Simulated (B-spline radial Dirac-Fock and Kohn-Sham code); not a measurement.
## X-ray scattering factor of Ac⁹⁺

System: actinium as Ac⁹⁺, configuration [Xe] 4f14 5d10 6s2.

Input of the calculation (task.json; shells as n, l, electrons):

```json
{"items": [{
  "Z": 89,
  "q": 9,
  "cfg": [[1, 0, 2], [2, 0, 2], [2, 1, 6], [3, 0, 2], [3, 1, 6], [3, 2, 10], [4, 0, 2], [4, 1, 6], [4, 2, 10], [4, 3, 14], [5, 0, 2], [5, 1, 6], [5, 2, 10], [6, 0, 2]],
  "A": 227,
  "rrms": 5.6697,
  "do": ["scatter"],
  "s": [0.0, 0.05, 0.1, 0.15, 0.2, 0.25, 0.3, 0.35, 0.4, 0.45, 0.5, 0.6, 0.7, 0.8, 0.9, 1.0, 1.1, 1.2, 1.4, 1.6, 1.8, 2.0, 2.5, 3.0, 3.5, 4.0, 5.0, 6.0],
  "pz": [0, 0.1, 0.13, 0.18, 0.24, 0.31, 0.42, 0.56, 0.74, 0.99, 1.3, 1.8, 2.3, 3.1, 4.1, 5.5, 7.3, 9.8, 13.0, 17.0, 23.0],
  "hv_scatter": [1000, 2000, 17479.3, 50000, 100000, 200000, 500000, 1000000]
}]}
```

Run with: `python xray_run.py task.json out`

Calculated with an atomic code on a B-spline grid, using configuration-average Dirac-Fock orbitals. f₀ is the Fourier transform of the spherical electron density, S the Waller-Hartree incoherent function, and s = sin θ/λ. The electron scattering factor follows from the Mott-Bethe formula f_e = 0.023934 Å⁻¹·(Z − f₀)/s².

| s (Å⁻¹) | f₀ | S | f_e (Å) |
| --- | --- | --- | --- |
| 0 | 80.000 | 0.000 | – |
| 0.05 | 79.527 | 0.491 | 90.695 |
| 0.1 | 78.150 | 1.837 | 25.967 |
| 0.15 | 75.995 | 3.727 | 13.834 |
| 0.2 | 73.238 | 5.834 | 9.431 |
| 0.25 | 70.079 | 7.947 | 7.246 |
| 0.3 | 66.710 | 9.994 | 5.928 |
| 0.35 | 63.292 | 11.989 | 5.023 |
| 0.4 | 59.949 | 13.958 | 4.346 |
| 0.45 | 56.759 | 15.907 | 3.811 |
| 0.5 | 53.770 | 17.822 | 3.373 |
| 0.6 | 48.449 | 21.489 | 2.696 |
| 0.7 | 43.955 | 24.922 | 2.200 |
| 0.8 | 40.144 | 28.133 | 1.827 |
| 0.9 | 36.853 | 31.080 | 1.541 |
| 1 | 33.948 | 33.715 | 1.318 |
| 1.1 | 31.332 | 36.042 | 1.141 |
| 1.2 | 28.947 | 38.114 | 0.998 |
| 1.4 | 24.785 | 41.743 | 0.784 |
| 1.6 | 21.412 | 44.950 | 0.632 |
| 1.8 | 18.805 | 47.872 | 0.519 |
| 2 | 16.866 | 50.565 | 0.432 |
| 2.5 | 13.858 | 56.365 | 0.288 |
| 3 | 11.815 | 60.746 | 0.205 |
| 3.5 | 9.928 | 63.917 | 0.154 |
| 4 | 8.248 | 66.295 | 0.121 |
| 5 | 5.989 | 69.727 | 0.079 |
| 6 | 4.907 | 72.114 | 0.056 |

f₀ starts at the number of electrons, 80, and has fallen to half at s ≈ 0.80 Å⁻¹. The sum of ⟨r²⟩ over the electrons is 25.90 bohr². For an ion f_e diverges as s goes to zero, because of the net charge.
